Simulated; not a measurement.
Q: The neptunium ion Np46+, configuration [Kr] 4d10 5p1 (not the ground configuration). Method: Dirac Kohn-Sham, PBE, spin-unpolarised, spherical densities, finite nucleus; open shells fill j = l - 1/2 first; Fermi nuclear charge, rms radius 5.7436 fm; computed with a radial shooting solver on a logarithmic mesh with Libxc functionals.

Spin-orbit splittings of the eigenvalues, e(l+1/2) - e(l-1/2), with zeta = 2 splitting/(2l+1) and mean radii in bohr:

| shell | occ. | splitting (eV) | zeta (eV) | <r> j=l-1/2 | <r> j=l+1/2 |
|---|---|---|---|---|---|
| 2p | 6 | 4037 | 2691 | 0.04495 | 0.05532 |
| 3p | 6 | 947.3 | 631.5 | 0.1351 | 0.1531 |
| 3d | 10 | 191.3 | 76.53 | 0.1319 | 0.1372 |
| 4p | 6 | 293.9 | 195.9 | 0.2923 | 0.3208 |
| 4d | 10 | ? | ? | 0.3093 | 0.3171 |
| 5p | 1 | 118.0 | 78.68 | 0.5267 | 0.5651 |

Estimate the 4d splitting.

A: 58.49 eV (zeta = 23.39 eV).

Cost: the calculation behind this took 0.16 s on one thread of Intel Xeon Platinum 8259CL. The host was shared with other jobs, which can slow a run.
